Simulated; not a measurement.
**One elementary step**

Start structure (C6H9F3O2, singlet), relaxed at PBE0-D4/def2-TZVP:

O1  (2.101, -0.232, 0.681)
C2  (1.227, 0.538, 0.951)
C3  (1.429, 1.682, 1.975)
F4  (0.569, 1.562, 2.989)
F5  (2.657, 1.657, 2.463)
F6  (1.228, 2.869, 1.399)
O7  (-0.001, 0.598, 0.491)
C8  (-0.495, -0.365, -0.505)
C9  (0.321, -0.240, -1.778)
C10  (-1.923, 0.088, -0.727)
C11  (-0.451, -1.764, 0.080)
H12  (0.572, -2.100, 0.240)
H13  (-0.133, -0.861, -2.553)
H14  (0.324, 0.793, -2.130)
H15  (1.349, -0.569, -1.630)
H16  (-1.949, 1.113, -1.101)
H17  (-2.406, -0.561, -1.460)
H18  (-2.491, 0.044, 0.204)
H19  (-0.938, -2.454, -0.613)
H20  (-0.992, -1.799, 1.028)
(Å)

The step: C₆H₉F₃O₂ (CC(C)(C)OC(=O)C(F)(F)F) → C₂HF₃O₂ (O=C(O)C(F)(F)F) + C₄H₈ (C=C(C)C); bonds formed: O1–H12; bonds broken: O7–C8, C11–H12. Program: an electronic-structure code. Basis: def2-TZVPP and def2-QZVPP. Cores are frozen in the correlated methods. Extrapolation: Hartree–Fock as exp(−7.88 √X), correlation as X^−2.97. Energies below are by CCSD(T) at an estimated basis limit (MP2 extrapolated from triple and quadruple zeta, plus CCSD(T) − MP2 in triple zeta).

Problem. What are the electronic barrier and the energy of the step, from the start structure to the end structure? (Judge from chemistry; the value comes from the calculation.)

Solution. By the calculation: Barrier 179.3 kJ/mol; step energy 51.5 kJ/mol (uphill); reverse barrier, their difference, 127.8 kJ/mol. Barrier and step energy count from the start structure, the reverse barrier from the end structure.

The saddle point: One imaginary mode of 682i cm⁻¹.
```csv
pair,start (Å),saddle (Å),end (Å)
O1–H12,2.45,1.43,0.99
O7–C8,1.47,2.26,3.38
C11–H12,1.09,1.23,2.09
```

Zero-point energy (harmonic, PBE0-D4): ZPE is 397.1 kJ/mol at the start and 378.7 kJ/mol at the saddle, so the barrier goes from 179.3 to 161.0 kJ/mol.

No T1 diagnostic of these runs exceeds 0.018.

For scale, one of the runs: CCSD(T)/def2-TZVPP, 467 basis functions (an equivalent command: `dft run in.yaml --threads 4 --backend cuda`). Hardware: 4 CPU threads and a share of one NVIDIA H100, shared host. Wall time 2.2 min; peak host memory 2.3 GiB.
